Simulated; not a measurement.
Species: the carbon ion C4+. Configuration: [He].

Method: Dirac Kohn-Sham, PBE, spin-unpolarised, spherical densities, finite nucleus; Fermi nuclear charge, rms radius 2.4702 fm; computed with a radial shooting solver on a logarithmic mesh with Libxc functionals.

Energy parts (Ry):
total: -64.71830
kinetic: 64.68627
electron-nucleus: -136.46970
Hartree: 14.06881
exchange-correlation: -7.00368

Orbitals (lengths in bohr, moments of r in powers of bohr):
orbital  occ.  eigenvalue (Ry)  <1/r>    <r^4>  small-component weight
1s1/2       2        -26.29267  5.686  0.02448                4.30e-04

The highest occupied level is 1s1/2 at -357.73 eV. The electron density at the nucleus is 125.7 e/bohr^3. For comparison, the ionisation energy in NIST's Atomic Spectra Database is 392.09 eV (theoretical). In exact Kohn-Sham theory the highest level is minus the ionisation energy, but local and semilocal functionals leave it too shallow, through self-interaction and a potential that decays too fast; potentials with the right tail come closer. Summed over all electrons, <r^2> = 0.1940 bohr^2, which gives a Langevin (diamagnetic) susceptibility term of -0.154 x 10^-6 cm^3/mol.

Timing: the run behind this needed 0.03 s of wall time on one thread (processor not recorded).
